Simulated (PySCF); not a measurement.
**Two probes of the same atoms: core binding energy and nuclear shielding**

C₅H₆O₂S₂.
Bonds: C1–S2, S2–O3 (double), S2–O4 (double), S2–C5, C5–C6 (aromatic), C6–C7 (aromatic), C7–C8 (aromatic), C8–S9 (aromatic), C5–S9 (aromatic). Hydrogens: H10, H11, H12 on C1; H13 on C6; H14 on C7; H15 on C8.

Binding energies: delta-SCF UKS SCAN, pcX-2 on the ionised atom, pcseg-1 elsewhere, spin-free X2C in PySCF. Shieldings: GIAO CAM-B3LYP/pcSseg-1, non-relativistic, same geometry.

```json
{"atom": "C1", "isotropic shielding (ppm)": "130.2"}
{"atom": "C5", "isotropic shielding (ppm)": "23.7"}
{"atom": "C6", "isotropic shielding (ppm)": "40.0"}
{"atom": "C7", "isotropic shielding (ppm)": "48.0"}
{"atom": "C8", "isotropic shielding (ppm)": "35.3"}
```

Task: What are the C 1s binding energies of these atoms?

Result: 
| atom | environment | C 1s (eV) | isotropic shielding (ppm) |
| --- | --- | --- | --- |
| C7 | aromatic CH carbon | 290.92 | 48.0 |
| C6 | aromatic CH carbon | 290.97 | 40.0 |
| C8 | aromatic CH next to a ring sulfur | 291.24 | 35.3 |
| C5 | substituted aromatic carbon | 291.26 | 23.7 |
| C1 | S-methyl carbon | 291.60 | 130.2 |

Task: Among the listed atoms, is the one with the highest binding energy also the least shielded?

Result: No. The highest binding energy is at C1 (291.60 eV, shielding 130.2 ppm), the lowest shielding at C5 (23.7 ppm, 291.26 eV).

By binding energy: C7 ≈ C6 < C8 ≈ C5 < C1. By shielding: C5 < C8 < C6 < C7 < C1.

One conformer (not necessarily the lowest) at the PBE0-D3(BJ)/def2-SVP geometry, without solvent, vibrations or thermal averaging.

The values belong to the conformer `[CH3:1][S:2](=[O:3])(=[O:4])[c:5]1[cH:6][cH:7][cH:8][s:9]1`: C1–S2–C5–C6 96°.

Of two timed runs behind this (inputs of 15 atoms), the shorter took 40 s of wall time and the longer 2 min, on one thread (processor not recorded). Among them: CAM-B3LYP/pcSseg-1 NMR shielding, 40 s.
